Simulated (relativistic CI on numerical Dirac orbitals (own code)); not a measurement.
## Electric-dipole transitions in Hs⁷⁹⁺

These numbers are calculated, not measured: Dirac-Coulomb-Breit CI, KLI orbitals optimised for each configuration, a model potential for QED, unscaled Slater integrals (own radial code, finite nucleus).

Configuration list (outside the closed core [Ar]): 3d10 4s, 3d10 4p, 3d10 4d, 3d10 4f, 3d10 5s, 3d10 5p, 3d10 5d, 3d10 5f, 3d9 4s2, 3d10 5g, 3d9 4p2, 3d8 4s 4p2, 3d10 6s, 3d9 4p 4d, 3d9 4s 4p, 3d10 6p. Levels of other configurations are missing.

| λ vac (Å) | Lower | Upper | A (s⁻¹) | E lower (eV) | E upper (eV) |
| --- | --- | --- | --- | --- | --- |
| 4.7304 | 3d10 4p 2P°_3/2 [3] | 3d10 5d 2D_5/2 [12] | 5.28e+13 | 987.36 | 3608.34 |
| 5.0107 | 3d10 4d 2D_3/2 [4] | 3d10 5f 2F°_5/2 [14] | 1.00e+14 | 1258.02 | 3732.41 |
| 5.2691 | 3d10 4d 2D_5/2 [5] | 3d10 5f 2F°_7/2 [15] | 1.09e+14 | 1405.25 | 3758.27 |
| 5.7761 | 3d10 4f 2F°_5/2 [6] | 3d10 5g 2G_7/2 [16] | 1.86e+14 | 1680.70 | 3827.21 |
| 5.8716 | 3d10 4f 2F°_7/2 [7] | 3d10 5g 2G_9/2 [17] | 1.89e+14 | 1727.67 | 3839.25 |
| 6.3821 | 3d10 4p 2P°_3/2 [3] | 3d10 5s 2S_1/2 [8] | 7.45e+13 | 987.36 | 2930.04 |
| 7.0123 | 3d10 4d 2D_3/2 [4] | 3d10 5p 2P°_1/2 [9] | 4.01e+13 | 1258.02 | 3026.11 |
| 11.544 | 3d9 4p2 2D_3/2 [30] | 3d9 4p 4d 2D°_3/2 [86] | 2.73e+13 | 4488.67 | 5562.65 |
| 11.549 | 3d9 4p2 2D_5/2 [22] | 3d9 4p 4d 2D°_5/2 [62] | 2.86e+13 | 4086.90 | 5160.43 |
| 11.606 | 3d9 4p2 2D_5/2 [22] | 3d9 4p 4d 2F°_7/2 [61] | 2.77e+13 | 4086.90 | 5155.21 |
| 11.612 | 3d9 4p2 2D_3/2 [30] | 3d9 4p 4d 2F°_5/2 [85] | 2.81e+13 | 4488.67 | 5556.41 |
| 11.620 | 3d9 4p2 2D_5/2 [22] | 3d9 4p 4d 2P°_3/2 [60] | 2.75e+13 | 4086.90 | 5153.89 |
| 11.647 | 3d9 4p2 2F_7/2 [47] | 3d9 4p 4d 2G°_9/2 [114] | 1.74e+13 | 4883.63 | 5948.16 |
| 11.665 | 3d9 4p2 2G_7/2 [66] | 3d9 4p 4d 2H°_9/2 [147] | 2.17e+13 | 5276.04 | 6338.89 |
| 11.677 | 3d10 4p 2P°_1/2 [2] | 3d10 4d 2D_3/2 [4] | 2.05e+13 | 196.25 | 1258.02 |
| 11.677 | 3d9 4p2 2G_9/2 [43] | 3d9 4p 4d 2H°_11/2 [107] | 2.16e+13 | 4875.76 | 5937.53 |
| 12.260 | 3d9 4s 4p 4F°_9/2 [31] | 3d9 4p2 4F_9/2 [88] | 1.46e+13 | 4659.51 | 5670.83 |
| 12.294 | 3d9 4s 4p 4D°_5/2 [18] | 3d9 4p2 2F_5/2 [42] | 9.14e+12 | 3866.11 | 4874.58 |
| 12.357 | 3d9 4s 4p 2F°_7/2 [19] | 3d9 4p2 2F_7/2 [47] | 8.34e+12 | 3880.29 | 4883.63 |
| 12.364 | 3d9 4s2 2D_5/2 [13] | 3d9 4s 4p 2D°_5/2 [39] | 2.39e+13 | 3694.38 | 4697.13 |
| 12.372 | 3d9 4s 4p 4D°_5/2 [18] | 3d9 4p2 4D_7/2 [40] | 1.33e+13 | 3866.11 | 4868.24 |
| 12.374 | 3d9 4s2 2D_3/2 [23] | 3d9 4s 4p 2D°_3/2 [54] | 2.43e+13 | 4093.98 | 5095.94 |
| 12.376 | 3d9 4s 4p 2F°_5/2 [20] | 3d9 4p2 2F_7/2 [47] | 8.61e+12 | 3881.83 | 4883.63 |
| 12.404 | 3d9 4s2 2D_5/2 [13] | 3d9 4s 4p 2P°_3/2 [38] | 2.38e+13 | 3694.38 | 4693.91 |
| 12.406 | 3d9 4s 4p 2P°_3/2 [26] | 3d9 4p2 2F_5/2 [68] | 1.35e+13 | 4284.23 | 5283.66 |
| 12.416 | 3d9 4s2 2D_3/2 [23] | 3d9 4s 4p 2F°_5/2 [53] | 2.37e+13 | 4093.98 | 5092.53 |
| 12.428 | 3d9 4s2 2D_5/2 [13] | 3d9 4s 4p 2F°_7/2 [37] | 2.38e+13 | 3694.38 | 4691.98 |
| 12.444 | 3d10 5p 2P°_3/2 [10] | 3d10 6s 2S_1/2 [28] | 2.74e+13 | 3403.99 | 4400.30 |
| 12.449 | 3d9 4s 4p 2F°_5/2 [25] | 3d9 4p2 2G_7/2 [66] | 1.69e+13 | 4280.12 | 5276.04 |
| 12.455 | 3d9 4s 4p 2F°_7/2 [19] | 3d9 4p2 2G_9/2 [43] | 1.69e+13 | 3880.29 | 4875.76 |
| 12.458 | 3d9 4s 4p 2D°_5/2 [39] | 3d9 4p2 2D_5/2 [98] | 1.82e+13 | 4697.13 | 5692.36 |
| 12.557 | 3d10 4s 2S_1/2 [1] | 3d10 4p 2P°_3/2 [3] | 1.74e+13 | 0.00 | 987.36 |
| 12.649 | 3d9 4s 4p 2F°_5/2 [53] | 3d9 4p2 2F_7/2 [121] | 1.78e+13 | 5092.53 | 6072.72 |
| 12.666 | 3d9 4s 4p 2F°_7/2 [37] | 3d9 4p2 4F_9/2 [88] | 1.74e+13 | 4691.98 | 5670.83 |
| 13.502 | 3d10 5d 2D_3/2 [11] | 3d10 6p 2P°_1/2 [29] | 1.71e+13 | 3535.49 | 4453.73 |
| 24.340 | 3d10 5p 2P°_1/2 [9] | 3d10 5d 2D_3/2 [11] | 6.38e+12 | 3026.11 | 3535.49 |
| 26.160 | 3d10 5s 2S_1/2 [8] | 3d10 5p 2P°_3/2 [10] | 5.15e+12 | 2930.04 | 3403.99 |
| 29.333 | 3d10 4d 2D_3/2 [4] | 3d10 4f 2F°_5/2 [6] | 1.22e+12 | 1258.02 | 1680.70 |
| 29.669 | 3d10 4p 2P°_3/2 [3] | 3d10 4d 2D_5/2 [5] | 1.73e+12 | 987.36 | 1405.25 |
| 29.972 | 3d9 4p2 2G_9/2 [43] | 3d9 4p 4d 2H°_11/2 [73] | 1.57e+12 | 4875.76 | 5289.42 |
| 38.454 | 3d10 4d 2D_5/2 [5] | 3d10 4f 2F°_7/2 [7] | 5.84e+11 | 1405.25 | 1727.67 |
| 47.163 | 3d10 6s 2S_1/2 [28] | 3d10 6p 2P°_3/2 [32] | 1.89e+12 | 4400.30 | 4663.19 |
| 60.671 | 3d10 5p 2P°_3/2 [10] | 3d10 5d 2D_5/2 [12] | 5.72e+11 | 3403.99 | 3608.34 |
| 62.961 | 3d10 5d 2D_3/2 [11] | 3d10 5f 2F°_5/2 [14] | 4.36e+11 | 3535.49 | 3732.41 |
| 82.697 | 3d10 5d 2D_5/2 [12] | 3d10 5f 2F°_7/2 [15] | 2.09e+11 | 3608.34 | 3758.27 |

Terms are leading LS components. Brackets give the number of a level in order of energy, since labels repeat. The list gives strong lines, with weight on those to low levels, without lines whose two gauges differ by over a factor of 2.5, among the lowest 168 of 379 levels, so that lines to higher ones, which can be the strongest, are missing. Levels whose partners in the same complex of configurations lie outside the list can be far off, and so can their lines. Rates are taken at the computed energies, electric ones in the length gauge.

At this charge energies of transitions that change n are usually good to better than 1 %, and those within a shell (Δn = 0) to a few per cent.

LS names give the leading component of a level, which can be under half, so a name can repeat, a term be missing and a line seem to break the LS rules.

Run time: the calculation behind this needed 1 s on one thread (processor not recorded).
